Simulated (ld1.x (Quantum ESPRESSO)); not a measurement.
Scattering properties, ultrasoft potential for Am (Z = 95)

- Element: Am (Z = 95)
- Generator: ld1.x (Quantum ESPRESSO) 7.5
- Type: ultrasoft
- Functional: LDA (PZ)
- Relativity: scalar-relativistic
- Frozen core: [Xe] 4f14 5d10
- Valence charge: 17
- Reference configuration: 5f7 6s2 6p6 6d0 7s1.5 7p0.5
- Partial waves: 6s (bound): rcut 1.75, rcutus 1.90 bohr; 7s (bound): rcut 1.75, rcutus 1.90 bohr; 6p (bound): rcut 2.25, rcutus 2.65 bohr; 7p (bound): rcut 2.25, rcutus 2.65 bohr; 6d (bound, empty): rcut 2.25, rcutus 2.75 bohr; 6d channel at 1.45 Ry: rcut 2.25, rcutus 2.75 bohr; 5f (bound): rcut 1.05, rcutus 1.45 bohr; 5f channel at 4.7 Ry: rcut 1.05, rcutus 1.45 bohr
- Local potential: all-electron potential smoothed inside 1.25 bohr (lloc = -1)
- Core correction: none
- Augmentation charge: PSQ, radius 0.90 bohr

The phase is arctan(r·u′/u) with u = r·R(r), unwrapped; energies in Ry, scanned from -6 to 5 Ry. A pole is an energy at which the radial function vanishes at the test radius. The pseudo phase is shifted by a multiple of π to meet the all-electron one at the reference energy, and phase errors are pseudo minus all-electron; the curves can meet again beyond the range given. Levels narrower than the energy grid can be missing from the lists of poles.

For each channel, where are the poles, and over which energies does the pseudopotential scatter like the atom?

```json
{"channel": "s", "radius (bohr)": "3.01", "reference energy (Ry)": "-0.34", "poles, all-electron": "-3.77, 2.28", "poles, pseudo": "-3.77, 2.26", "unbroken range about the reference energy with phases within 0.05 rad": "below 4.8", "phase error 1 Ry above the reference energy (rad)": "-0.001"}
{"channel": "p", "radius (bohr)": "3.01", "reference energy (Ry)": "-0.10", "poles, all-electron": "-1.55, 4.12", "poles, pseudo": "-1.54", "unbroken range about the reference energy with phases within 0.05 rad": "below 0.7", "phase error 1 Ry above the reference energy (rad)": "+0.138"}
{"channel": "d", "radius (bohr)": "3.01", "reference energy (Ry)": "-0.15", "poles, all-electron": "0.89", "poles, pseudo": "0.89", "unbroken range about the reference energy with phases within 0.05 rad": "the whole range", "phase error 1 Ry above the reference energy (rad)": "+0.000"}
{"channel": "f", "radius (bohr)": "3.01", "reference energy (Ry)": "-0.26", "poles, all-electron": "-0.17, 3.92", "poles, pseudo": "-0.17, 3.92", "unbroken range about the reference energy with phases within 0.05 rad": "the whole range", "phase error 1 Ry above the reference energy (rad)": "-0.001"}
```

Note: ghost states, extra bound levels that the all-electron valence spectrum of the same l lacks: s at -363.7 eV, d at -85.3 eV (p not tested). A true bound ghost makes a file unfit for plane-wave use. Its overlap operator is not positive definite in a basis up to 400 Ry (lowest eigenvalue p -0.25), so the file is unfit for use: the generalised eigenproblem breaks down once the basis is large enough, and its test numbers describe a broken file.

Phases in the d channel:

```
E (Ry)  all-electron  pseudo
 -6.00         1.432   1.433
 -5.74         1.428   1.429
 -5.48         1.425   1.425
 -5.22         1.421   1.421
 -4.96         1.417   1.417
 -4.70         1.412   1.412
 -4.44         1.407   1.407
 -4.18         1.401   1.402
 -3.92         1.395   1.395
 -3.66         1.388   1.389
 -3.40         1.381   1.381
 -3.14         1.371   1.372
 -2.88         1.361   1.361
 -2.62         1.349   1.349
 -2.36         1.334   1.334
 -2.10         1.316   1.316
 -1.84         1.293   1.293
 -1.58         1.262   1.263
 -1.32         1.220   1.220
 -1.06         1.154   1.154
 -0.80         1.039   1.039
 -0.54         0.793   0.793
 -0.28         0.119   0.120
 -0.02        -0.858  -0.858
  0.24        -1.274  -1.273
  0.50        -1.444  -1.444
  0.76        -1.537  -1.537
  1.02        -1.599  -1.599
  1.28        -1.649  -1.649
  1.54        -1.692  -1.692
  1.80        -1.737  -1.737
  2.06        -1.787  -1.787
  2.32        -1.849  -1.849
  2.58        -1.937  -1.936
  2.84        -2.078  -2.075
  3.10        -2.344  -2.333
  3.36        -2.898  -2.865
  3.62        -3.650  -3.607
  3.88        -4.098  -4.069
  4.14        -4.312  -4.292
  4.40        -4.429  -4.413
  4.66        -4.502  -4.488
  4.92        -4.552  -4.540
```

The phases are scanned on a grid, which can step over a narrow ghost, so a range of agreement may be shorter than given.

Run time: the run behind this needed 3 s on one thread (processor not recorded).
